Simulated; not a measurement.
Values are calculated unless marked as measured or tabulated.
Rg, configuration [Rn] 5f14 6d10 7s1 (a chosen configuration; the ground configuration is not known).

Code: a radial shooting solver on a logarithmic mesh with Libxc functionals. Model: Dirac Kohn-Sham, PBE, spin-unpolarised, spherical densities, finite nucleus; Fermi nuclear charge, rms radius 6.05 fm (estimated from 0.836 A^(1/3) + 0.57 fm).

Energy parts (hartree):
| part | energy |
|---|---|
| total | -46197.3917 |
| kinetic | 65257.2974 |
| electron-nucleus | -127313.3543 |
| Hartree | 16549.0321 |
| exchange-correlation | -690.3670 |

Orbitals (lengths in bohr, moments of r in powers of bohr):
orbital,occ.,eigenvalue (hartree),<r^4>
1s1/2,2,-6861.540,6.627e-08
2s1/2,2,-1387.463,7.993e-06
2p1/2,2,-1352.162,4.174e-06
2p3/2,4,-973.6840,0.00001222
3s1/2,2,-370.4166,0.0002878
3p1/2,2,-352.9378,0.0002320
3p3/2,4,-261.6650,0.0005028
3d3/2,4,-233.9985,0.0003030
3d5/2,6,-218.2159,0.0003688
4s1/2,2,-104.9370,0.005420
4p1/2,2,-96.36407,0.005220
4p3/2,4,-70.47402,0.01015
4d3/2,4,-57.06468,0.009653
4d5/2,6,-52.84035,0.01134
4f5/2,6,-35.23169,0.009365
4f7/2,8,-33.99427,0.01009
5s1/2,2,-26.71470,0.07947
5p1/2,2,-22.89909,0.08696
5p3/2,4,-15.55853,0.1687
5d3/2,4,-9.98304,0.2264
5d5/2,6,-8.93779,0.2690
5f5/2,6,-2.40765,0.6319
5f7/2,8,-2.19366,0.7021
6s1/2,2,-4.58390,1.452
6p1/2,2,-3.23665,1.982
6p3/2,4,-1.76970,4.800
6d3/2,4,-0.30021,24.90
6d5/2,6,-0.20012,40.70
7s1/2,1,-0.30836,92.75

The highest occupied level is 6d5/2 at -5.446 eV. The density falls to 0.001 e/bohr^3 at r = 4.37 bohr. Summed over all electrons, <r^2> = 78.87 bohr^2, which gives a Langevin (diamagnetic) susceptibility term of -62.5 x 10^-6 cm^3/mol. The electron density at the nucleus is 3.199e+07 e/bohr^3.

Timing: the calculation behind this took 0.21 s on one thread (processor not recorded).
